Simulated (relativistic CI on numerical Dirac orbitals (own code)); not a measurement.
Level scheme of No⁴²⁺

Method of calculation: Dirac-Coulomb-Breit CI, KLI orbitals optimised for each configuration, model QED, unscaled Slater integrals (own radial code, finite nucleus).

Configurations in the expansion (outside the closed core [Kr]): 4d¹⁰4f¹⁴, 4d¹⁰4f¹³5s, 4d¹⁰4f¹²5s², 4d¹⁰4f¹³5p, 4d¹⁰4f¹²5s5p, 4d¹⁰4f¹³5d, 4d¹⁰4f¹²5p², 4d¹⁰4f¹²5s5d, 4d⁹4f¹⁴5s, 4d⁹4f¹³5s², 4d¹⁰4f¹³5f, 4d¹⁰4f¹²5p5d, 4d⁹4f¹³5s5p, 4d⁹4f¹⁴5p, 4d¹⁰4f¹³6s, 4d¹⁰4f¹²5d². Levels of other configurations are missing.

| No. | Configuration | Term | J | E (10³ cm⁻¹) | % | Next component (%) |
| --- | --- | --- | --- | --- | --- | --- |
| 1 | 4d¹⁰4f¹⁴ | ¹S | 0 | 0.0 | 100 |  |
| 2 | 4d¹⁰4f¹³5s | ³F° | 4 | 2306.9 | 100 |  |
| 3 | 4d¹⁰4f¹³5s | ¹F° | 3 | 2315.5 | 53 | 47 ³F° |
| 4 | 4d¹⁰4f¹³5s | ³F° | 2 | 2483.0 | 100 |  |
| 5 | 4d¹⁰4f¹³5s | ³F° | 3 | 2490.2 | 53 | 47 ¹F° |
| 6 | 4d¹⁰4f¹³5p | ³D | 3 | 3040.3 | 57 | 28 ³F |
| 7 | 4d¹⁰4f¹³5p | ³G | 4 | 3047.1 | 42 | 33 ¹G |
| 8 | 4d¹⁰4f¹³5p | ³G | 3 | 3218.0 | 75 | 18 ¹F |
| 9 | 4d¹⁰4f¹³5p | ³F | 2 | 3230.1 | 43 | 33 ¹D |
| 10 | 4d¹⁰4f¹³5p | ³G | 5 | 4256.3 | 100 |  |
| 11 | 4d¹⁰4f¹³5p | ¹D | 2 | 4257.8 | 53 | 44 ³D |
| 12 | 4d¹⁰4f¹³5p | ¹F | 3 | 4272.0 | 43 | 39 ³D |
| 13 | 4d¹⁰4f¹³5p | ³F | 4 | 4287.4 | 72 | 24 ¹G |
| 14 | 4d¹⁰4f¹³5p | ³D | 1 | 4416.1 | 100 |  |
| 15 | 4d¹⁰4f¹³5p | ³G | 4 | 4439.2 | 54 | 42 ¹G |
| 16 | 4d¹⁰4f¹³5p | ³F | 2 | 4448.7 | 55 | 32 ³D |
| 17 | 4d¹⁰4f¹³5p | ³F | 3 | 4461.1 | 49 | 26 ¹F |
| 18 | 4d¹⁰4f¹²5s² | ³H | 6 | 4698.0 | 93 | 6 ¹I |
| 19 | 4d¹⁰4f¹²5s² | ³F | 4 | 4713.9 | 60 | 36 ¹G |
| 20 | 4d¹⁰4f¹²5s² | ¹D | 2 | 4770.5 | 52 | 26 ³P |
| 21 | 4d¹⁰4f¹²5s² | ³P | 0 | 4863.1 | 61 | 38 ¹S |
| 22 | 4d¹⁰4f¹²5s² | ³H | 5 | 4867.8 | 99 |  |
| 23 | 4d¹⁰4f¹²5s² | ¹G | 4 | 4887.2 | 37 | 36 ³F |
| 24 | 4d¹⁰4f¹²5s² | ³F | 3 | 4892.1 | 99 |  |
| 25 | 4d¹⁰4f¹²5s² | ³P | 2 | 4942.4 | 57 | 40 ³F |
| 26 | 4d¹⁰4f¹²5s² | ¹I | 6 | 4953.6 | 93 | 6 ³H |
| 27 | 4d¹⁰4f¹²5s² | ³P | 1 | 4976.8 | 99 |  |
| 28 | 4d¹⁰4f¹²5s² | ³H | 4 | 5054.0 | 69 | 27 ¹G |
| 29 | 4d¹⁰4f¹²5s² | ¹D | 2 | 5104.5 | 45 | 38 ³F |
| 30 | 4d¹⁰4f¹²5s² | ¹S | 0 | 5227.3 | 61 | 38 ³P |
| 31 | 4f¹²(3H)5s<4H>5p | ⁵G° | 6 | 5350.6 | 39 | 20 ⁵H° |
| 32 | 4d¹⁰4f¹³5d | ³P° | 2 | 5358.3 | 63 | 28 ³D° |
| 33 | 4f¹²(1G)5s<2G>5p | ³G° | 4 | 5368.1 | 22 | 19 ⁵D° |
| 34 | 4d¹⁰4f¹³5d | ³H° | 5 | 5380.4 | 50 | 40 ¹H° |
| 35 | 4d¹⁰4f¹³5d | ³F° | 3 | 5393.2 | 42 | 39 ³D° |
| 36 | 4d¹⁰4f¹³5d | ³G° | 4 | 5403.4 | 45 | 25 ³F° |
| 37 | 4f¹²(3H)5s<4H>5p | ³I° | 7 | 5403.5 | 45 | 27 ⁵H° |
| 38 | 4d¹⁰4f¹²5s5p | ³H° | 6 | 5406.3 | 25 | 25 ³I° |
| 39 | 4f¹²(3H)5s<2H>5p | ³G° | 5 | 5409.0 | 39 | 22 ³H° |
| 40 | 4f¹²(3F)5s<4F>5p | ³G° | 5 | 5420.1 | 38 | 17 ⁵F° |
| 41 | 4f¹²(3F)5s<2F>5p | ³F° | 3 | 5422.6 | 25 | 23 ³D° |
| 42 | 4d¹⁰4f¹²5s5p | ³F° | 4 | 5422.7 | 25 | 20 ¹G° |
| 43 | 4f¹²(1D)5s<2D>5p | ³D° | 2 | 5425.6 | 27 | 27 ³F° |
| 44 | 4f¹²(1D)5s<2D>5p | ³D° | 1 | 5475.4 | 42 | 19 ³P° |
| 45 | 4f¹²(1D)5s<2D>5p | ³F° | 3 | 5477.8 | 27 | 26 ³D° |
| 46 | 4f¹²(1D)5s<2D>5p | ³F° | 2 | 5478.9 | 25 | 21 ³P° |
| 47 | 4f¹²(1S)5s<2S>5p | ³P° | 0 | 5518.2 | 58 | 37 ⁵D° |
| 48 | 4f¹²(3H)5s<4H>5p | ⁵I° | 5 | 5524.8 | 28 | 20 ⁵H° |
| 49 | 4f¹²(1G)5s<2G>5p | ³G° | 4 | 5541.5 | 24 | 14 ³H° |
| 50 | 4f¹²(3F)5s<4F>5p | ⁵G° | 3 | 5547.1 | 28 | 24 ⁵F° |
| 51 | 4d¹⁰4f¹³5d | ³H° | 4 | 5554.1 | 86 | 11 ¹G° |
| 52 | 4d¹⁰4f¹³5d | ³P° | 1 | 5554.4 | 46 | 43 ³D° |
| 53 | 4d¹⁰4f¹³5d | ³F° | 2 | 5563.9 | 58 | 25 ¹D° |
| 54 | 4f¹²(1S)5s<2S>5p | ³P° | 1 | 5570.6 | 37 | 22 ⁵D° |
| 55 | 4f¹²(3H)5s<4H>5p | ⁵I° | 6 | 5575.6 | 31 | 28 ³I° |
| 56 | 4f¹²(3H)5s<4H>5p | ³H° | 5 | 5576.8 | 26 | 21 ³I° |
| 57 | 4d¹⁰4f¹³5d | ³G° | 3 | 5583.6 | 70 | 20 ¹F° |
| 58 | 4d¹⁰4f¹²5s5p | ³G° | 4 | 5584.4 | 27 | 20 ³H° |
| 59 | 4f¹²(3F)5s<4F>5p | ⁵F° | 2 | 5588.7 | 25 | 21 ³D° |
| 60 | 4d¹⁰4f¹³5d | ³H° | 6 | 5595.9 | 97 | 1 4d¹⁰4f¹²5s5p ³H° |
| 61 | 4f¹²(3F)5s<4F>5p | ³G° | 5 | 5596.9 | 27 | 21 ³H° |
| 62 | 4d¹⁰4f¹²5s5p | ¹G° | 4 | 5597.2 | 20 | 20 ³F° |
| 63 | 4d¹⁰4f¹³5d | ¹D° | 2 | 5599.1 | 56 | 21 ³P° |
| 64 | 4f¹²(1G)5s<2G>5p | ³G° | 3 | 5601.5 | 25 | 25 ³D° |
| 65 | 4f¹²(3F)5s<4F>5p | ⁵G° | 4 | 5602.8 | 30 | 24 ³F° |
| 66 | 4f¹²(3F)5s<2F>5p | ³G° | 3 | 5604.5 | 28 | 19 ³F° |
| 67 | 4f¹²(1I)5s<2I>5p | ³K° | 6 | 5612.4 | 40 | 29 ³I° |
| 68 | 4f¹²(3F)5s<2F>5p | ³F° | 2 | 5615.1 | 27 | 20 ³D° |
| 69 | 4d¹⁰4f¹³5d | ¹F° | 3 | 5622.5 | 46 | 44 ³D° |
| 70 | 4d¹⁰4f¹³5d | ³F° | 4 | 5622.9 | 60 | 34 ¹G° |

Energies count from the lowest computed level; ° marks odd parity. Percentages are summed over parent terms; the parents shown are those of the largest component, closed shells are left out there, and <> holds an intermediate term.

The mean weight of the leading LS term, summed over parents, in these 70 levels is 52 %, and that of the leading jj configuration (from the same eigenvectors) 98 %, so jj coupling describes them better and the LS labels are nominal.

At this charge energies of transitions that change n are usually good to better than 1 %, and those within a shell (Δn = 0) to a few per cent.

LS names give the leading component of a level, which can be under half, so a name can repeat, a term be missing and a line seem to break the LS rules.

Run time: the run behind this took 1.4 s of wall time on one thread (processor not recorded).
